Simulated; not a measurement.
Input (B3LYP/def2-TZVPD):

Input:
```yaml
crystal:
  periodic: [false, false, false]
  atoms:
    - {symbol: C, position_ang: [-0.16093907, -1.76053309, 0.00094018]}
    - {symbol: C, position_ang: [0.87229669, -1.23444662, -1.01075713]}
    - {symbol: C, position_ang: [1.79427147, -0.14070695, -0.45963437]}
    - {symbol: C, position_ang: [1.17011190, 1.23003685, -0.23529169]}
    - {symbol: S, position_ang: [-0.24783306, 1.16407865, 0.93616009]}
    - {symbol: C, position_ang: [-1.57138180, 0.42297631, -0.10036899]}
    - {symbol: C, position_ang: [-1.54669190, -1.10234386, -0.02074137]}
    - {symbol: H, position_ang: [0.25848899, -1.69016908, 1.01057032]}
    - {symbol: H, position_ang: [-0.31595623, -2.82684348, -0.16350895]}
    - {symbol: H, position_ang: [0.38272056, -0.89558983, -1.92892247]}
    - {symbol: H, position_ang: [1.51438074, -2.06264078, -1.31008702]}
    - {symbol: H, position_ang: [2.61356779, 0.03449330, -1.16148368]}
    - {symbol: H, position_ang: [2.25630429, -0.48625346, 0.46802658]}
    - {symbol: H, position_ang: [1.87357545, 1.92001252, 0.23145738]}
    - {symbol: H, position_ang: [0.78474854, 1.67161886, -1.15375222]}
    - {symbol: H, position_ang: [-2.50369404, 0.83825521, 0.28102492]}
    - {symbol: H, position_ang: [-1.40295477, 0.80110927, -1.10708276]}
    - {symbol: H, position_ang: [-2.10900180, -1.44925758, -0.89085776]}
    - {symbol: H, position_ang: [-2.10523580, -1.42510557, 0.85829862]}
    - {symbol: H, position_ang: [-0.62761882, 2.45521624, 0.84287593]}
basis:
  gaussian:
    orbitals: def2-TZVPD
hamiltonian:
  xc: {name: B3LYP}
total_charge: 1
output: {forces: true}
```

Output:

```
Functional definition: B3LYP
integrals: 0.56 GiB planned
2003 factors; their error is unknown
0.60 GiB of the device are held for the grids
2.74 GiB of device memory are held for the factors and their scratch space
mean field: 3.94 GiB planned
mean field evaluation 1: about -17239.3404 eV, gradient 1.1e2 eV
mean field evaluation 2: about -17131.2569 eV, gradient 2.0e2 eV
mean field evaluation 4: about -17265.8329 eV, gradient 1.1e1 eV
mean field evaluation 8: about -17266.1217 eV, gradient 2.8e-1 eV
mean field evaluation 16: about -17266.0746 eV, gradient 1.2e-2 eV
mean field -17266.07460048 eV, -634.5165382018 hartree, gradient 8.5e-6 eV, S^2 0.000000; 0 other end points of the search recorded, 0 dependent functions left out
the calculation of the forces begins
reference -17266.07492514 eV, -634.5165501331 hartree; 32, 32 occupied and 353, 353 virtual orbitals, 2003 factors
Total energy: -17266.07492514 eV, -634.5165501331 hartree
Atom 0 at    -0.160939    -1.760533     0.000940 Å, force    -0.005574    -0.040694     0.001885 eV/Å
Atom 1 at     0.872297    -1.234447    -1.010757 Å, force     0.024777    -0.030234    -0.019723 eV/Å
Atom 2 at     1.794271    -0.140707    -0.459634 Å, force     0.037543     0.000601    -0.011158 eV/Å
Atom 3 at     1.170112     1.230037    -0.235292 Å, force     0.032352     0.029075     0.000209 eV/Å
Atom 4 at    -0.247833     1.164079     0.936160 Å, force    -0.015766     0.072179     0.051402 eV/Å
Atom 5 at    -1.571382     0.422976    -0.100369 Å, force    -0.042511     0.010964     0.001930 eV/Å
Atom 6 at    -1.546692    -1.102344    -0.020741 Å, force    -0.029981    -0.020255     0.004813 eV/Å
Atom 7 at     0.258489    -1.690169     1.010570 Å, force     0.003388    -0.020151     0.014543 eV/Å
Atom 8 at    -0.315956    -2.826843    -0.163509 Å, force    -0.001483    -0.020868     0.000612 eV/Å
Atom 9 at     0.382721    -0.895590    -1.928922 Å, force     0.005705    -0.010684    -0.025133 eV/Å
Atom 10 at     1.514381    -2.062641    -1.310087 Å, force     0.009786    -0.014512    -0.010256 eV/Å
Atom 11 at     2.613568     0.034493    -1.161484 Å, force     0.018922     0.001101    -0.007576 eV/Å
Atom 12 at     2.256304    -0.486253     0.468027 Å, force     0.020149    -0.004686     0.007152 eV/Å
Atom 13 at     1.873575     1.920013     0.231457 Å, force     0.009662     0.014014     0.001398 eV/Å
Atom 14 at     0.784749     1.671619    -1.153752 Å, force     0.005250     0.018679    -0.008498 eV/Å
Atom 15 at    -2.503694     0.838255     0.281025 Å, force    -0.014911     0.008661     0.001120 eV/Å
Atom 16 at    -1.402955     0.801109    -1.107083 Å, force    -0.017352     0.012517    -0.010563 eV/Å
Atom 17 at    -2.109002    -1.449258    -0.890858 Å, force    -0.018714    -0.009887    -0.007306 eV/Å
Atom 18 at    -2.105236    -1.425106     0.858299 Å, force    -0.016799    -0.011208     0.007380 eV/Å
Atom 19 at    -0.627619     2.455216     0.842876 Å, force    -0.004442     0.015386     0.007769 eV/Å
Dipole moment:    -0.154467     0.656185     0.040062 e Å
```

It need not be the lowest isomer of its formula.
